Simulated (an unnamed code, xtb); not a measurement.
Molecule: BiF (charge 0, triplet). SMILES: [F][Bi]

Atoms: Bi1, F2. Bonds: Bi1-F2.

Optimised bond lengths (Å) and angles (degrees) at several levels: GFN1-xTB with xtb; HF/def2-TZVP with the unnamed code; SVWN5/def2-TZVP with the unnamed code; B3LYP-D3(BJ)/def2-TZVP with the unnamed code; PBE0/def2-TZVP with the unnamed code; wB97X-V/def2-TZVP with the unnamed code; MP2/def2-TZVP with the unnamed code.

| coordinate | GFN1-xTB | HF/def2-TZVP | SVWN5/def2-TZVP | B3LYP-D3(BJ)/def2-TZVP | PBE0/def2-TZVP | wB97X-V/def2-TZVP | MP2/def2-TZVP |
|---|---|---|---|---|---|---|---|
| Bi1-F2 | 2.091 | 2.004 | 2.016 | 2.041 | 2.022 | 2.022 | 2.032 |
